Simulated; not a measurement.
Values are calculated unless marked as measured or tabulated.
Tb IV, 62 electrons, occupied as [Kr] 4d10 4f10 5s2 5p4 (not the ground configuration).

Code: a radial shooting solver on a logarithmic mesh with Libxc functionals. Model: scalar-relativistic Kohn-Sham, B86b exchange with PBE correlation, spin-unpolarised, spherical densities, finite nucleus; Fermi nuclear charge, rms radius 5.06 fm.

Energy parts (hartree):
| part | energy |
|---|---|
| total | -11705.9156 |
| kinetic | 12597.1189 |
| electron-nucleus | -28550.3124 |
| Hartree | 4503.6011 |
| exchange-correlation | -256.3231 |

Orbitals (lengths in bohr, moments of r in powers of bohr; r(90%) holds 90 % of the orbital's charge):
orbital,occ.,eigenvalue (hartree),<r>,<r^2>,r(90%)
1s,2,-1906.645,0.02151,0.0006316,0.0389
2s,2,-316.8105,0.09149,0.009887,0.142
2p,6,-281.6404,0.08088,0.007985,0.132
3s,2,-70.91273,0.2393,0.06544,0.351
3p,6,-60.06272,0.2380,0.06566,0.356
3d,10,-45.92397,0.2165,0.05504,0.337
4s,2,-14.73770,0.5423,0.3320,0.779
4p,6,-11.17300,0.5749,0.3761,0.837
4d,10,-6.27961,0.6267,0.4562,0.943
4f,10,-1.01768,0.9043,1.093,1.59
5s,2,-2.71272,1.321,1.959,1.90
5p,4,-1.86950,1.536,2.665,2.24
5d,0,-0.88563,2.204,5.577,3.32
6s,0,-0.82887,3.112,10.78,4.41
6p,0,-0.63050,3.686,15.15,5.23

The highest occupied level is 4f at -27.693 eV. Summed over all electrons, <r^2> = 34.14 bohr^2, which gives a Langevin (diamagnetic) susceptibility term of -27 x 10^-6 cm^3/mol. The density falls to 0.001 e/bohr^3 at r = 3.29 bohr. The electron density at the nucleus is 7.205e+05 e/bohr^3 (large components only).

Run time: the run behind this needed 0.33 s of wall time on one thread (processor not recorded).
